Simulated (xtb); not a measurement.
xtb was given this input for the radical CC(=O)C=[C]O. It sets three unpaired electrons (a quartet), an excited state, since the ground state is a doublet. The geometry is held fixed, and thermal smearing spreads three electrons over two nearly degenerate orbitals:
```
$ xtb mol.xyz --gfn 1 --chrg 0 --uhf 3 --json

# file mol.xyz
11

C      1.36182315     0.52551447     0.45916404
C      0.70063296    -0.10666471    -0.73272174
O      1.27393566    -0.36182335    -1.76372116
C     -0.74481166    -0.41494366    -0.57886742
C     -1.50054092    -0.19828021     0.47260859
O     -1.29395766     0.32130308     1.67269156
H      0.86364187     1.46151697     0.70098248
H      2.41114571     0.70874474     0.24322265
H      1.26937993    -0.13152612     1.32085618
H     -1.18166247    -0.86775905    -1.45663885
H     -2.10495020     0.31943035     2.19871356
```

Question: What is the computed dipole moment (GFN1-xTB run with xtb)?

Answer: 5.72 D

Question: Give the total energy at the level GFN1-xTB.

Answer: -20.276371 Ha

Question: Estimate the partial charges in atom order that GFN1-xTB returns for this input.

Answer: C1 -0.08, C2 0.30, O3 -0.46, C4 -0.03, C5 0.13, O6 -0.45, H7 0.05, H8 0.06, H9 0.05, H10 0.07, H11 0.37
